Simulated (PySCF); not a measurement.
ethylene carbonate (C3H4O3), SMILES O=C1OCCO1. Heavy atoms are numbered as in [O:1]=[C:2]1[O:3][CH2:4][CH2:5][O:6]1. Hydrogens are named by the atom that carries them.

Geometry: B3LYP-D3(BJ)/def2-SVP. Other conformers were not sampled.

These are r2SCAN/def2-TZVP in PySCF values and carry that method's errors.

Atomic charges (e), one atom of each kind:

```csv
atom,Löwdin,IAO,meta-Löwdin
O1,0.13,-0.45,-0.43
C2,-0.61,0.67,0.64
O3,0.26,-0.35,-0.34
C4 (CH2),-0.28,-0.07,-0.02
H on C4,0.13,0.16,0.13
```

Plain Löwdin charges depend strongly on the basis set. The positive oxygens and negative carbonyl carbon are an artefact of that partition in def2-TZVP; IAO and meta-Löwdin give the expected polarity.

Computed Mayer and Wiberg (Löwdin basis) orders of the bonds (the Wiberg values are inflated by the same basis-set effect):
| bond | Mayer | Wiberg |
|---|---|---|
| O1–C2 | 2.13 | 2.76 |
| C2–O3 | 1.13 | 1.61 |
| O3–C4 | 0.93 | 1.39 |
| C4–C5 | 0.99 | 1.22 |
| C2–O6 | 1.13 | 1.61 |
| C5–O6 | 0.93 | 1.39 |
